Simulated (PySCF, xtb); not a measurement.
In(H)(Cl)2(MeCN) (C2H4Cl2InN), SMILES CC#N.[Cl][InH][Cl] (of its parts, which are bonded in the computed structure), neutral, multiplicity 1.

xtb with GFN2-xTB at its own geometry gives an orbital gap of 3.58 eV and a dipole moment of 6.96 D.

Geometry optimised at PBE0-D3(BJ)/def2-SVP. The structure was generated by enumeration; whether it is a known compound was not checked. The def2 effective core potentials stand for the cores of In; spin–orbit coupling is left out.

**Question.** What does PySCF with PBE/def2-TZVP give? (The exact figures need the calculation; the answer reports its results.)

**Answer.** gap 4.56 eV (levels -6.61 and -2.05 eV), dipole 8.17 D.
